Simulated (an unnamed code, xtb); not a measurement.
**Two isomers of CH4FOSi**

Structure a is `[CH2][Si@H](O)F`, a doublet and structure b is `C[Si](O)F`, a doublet. Both are isolated molecules in the gas phase, relaxed with B3LYP-D3(BJ)/6-311G**; each stands in its lowest conformer found.

a (Å):

```xyz
8

C    -0.4864    1.3165    0.1236
F     2.2003    1.2333   -0.5509
O     1.2116   -0.9795    0.6095
Si    0.9078    0.2578   -0.4347
H    -0.4317    2.4007    0.1326
H     1.2671   -0.7866    1.5484
H    -1.4436    0.9023    0.4267
H     0.7055   -0.3833   -1.7445
```

b (Å):

| atom | x (Å) | y (Å) | z (Å) |
| --- | --- | --- | --- |
| C | 0.0899 | 0.8288 | 0.3844 |
| F | -1.5386 | -0.7389 | -1.3401 |
| O | 1.0808 | -1.2901 | -1.1972 |
| Si | -0.0463 | -0.0742 | -1.2523 |
| H | -0.6656 | 1.6125 | 0.4631 |
| H | 1.0788 | 1.2777 | 0.4939 |
| H | -0.0619 | 0.1089 | 1.1948 |
| H | 1.1277 | -1.9193 | -1.9210 |

Runs give these differences E(b) − E(a): GFN2-xTB −28.7 kJ/mol; HF/STO-3G −25.9 kJ/mol (at GFN2-xTB geometries); r2SCAN-D4/def2-SVP −31.5 kJ/mol (at GFN2-xTB geometries).

Problem. Estimate E(b) − E(a) at the level CCSD(T)/def2-SVP + ΔMP2/def2-TZVPP.

Solution. Calculated at CCSD(T)/def2-SVP + ΔMP2/def2-TZVPP: E(b) − E(a) = −32.0 kJ/mol, so structure b lies lower.

Level by level:

| level | geometry | E(b) − E(a) (kJ/mol) | departure from the last row (kJ/mol) | job, with rough time for the two |
| --- | --- | --- | --- | --- |
| GFN2-xTB | GFN2-xTB | −28.7 | +3.2 | optimisation |
| HF/STO-3G | GFN2-xTB | −25.9 | +6.1 | single point, 1.8 s |
| r2SCAN-D4/def2-SVP | GFN2-xTB | −31.5 | +0.5 | single point, 9.9 s |
| B3LYP-D3(BJ)/6-311G** | B3LYP-D3(BJ)/6-311G** | −35.9 | −3.9 | optimisation, 6.3 min |
| HF/def2-SVP | B3LYP-D3(BJ)/6-311G** | +0.6 | +32.5 | part of the CCSD(T) run |
| MP2/def2-SVP | B3LYP-D3(BJ)/6-311G** | −40.0 | −8.1 | part of the CCSD(T) run |
| CCSD(T)/def2-SVP | B3LYP-D3(BJ)/6-311G** | −31.3 | +0.6 | single point |
| CCSD(T)/def2-SVP + ΔMP2/def2-TZVPP | B3LYP-D3(BJ)/6-311G** | −32.0 |  | single point, 82 s |

As drawn, b has 1 C–H in place of 1 Si–H.

HF/def2-SVP finds them nearly level. The largest departure from CCSD(T)/def2-SVP + ΔMP2/def2-TZVPP is that of HF/def2-SVP, 32.5 kJ/mol. The last row adds to CCSD(T) the change of the MP2 difference between the two basis sets, here −0.6 kJ/mol.

With harmonic frequencies from B3LYP-D3(BJ)/6-311G** (ideal gas, rigid rotor, one conformer each, 298.15 K, 1 atm): on the last row, ΔE + ΔZPE = −21.8, ΔH = −21.9, ΔG = −21.7 kJ/mol.

Open shells are spin-unrestricted. The correlated steps freeze 8 core orbitals. Codes used: unnamed code, xtb 6.7.1; the last row on 2 threads of AMD EPYC (Zen 3) on a shared host.

Wall time of the runs with 8 atoms in the input: unnamed code (12 runs), 0.77 s to 4.3 min each. They ran on 2 threads of AMD EPYC (Zen 3). The times give a sense of scale. The machines were shared, and the unnamed code was a development build.
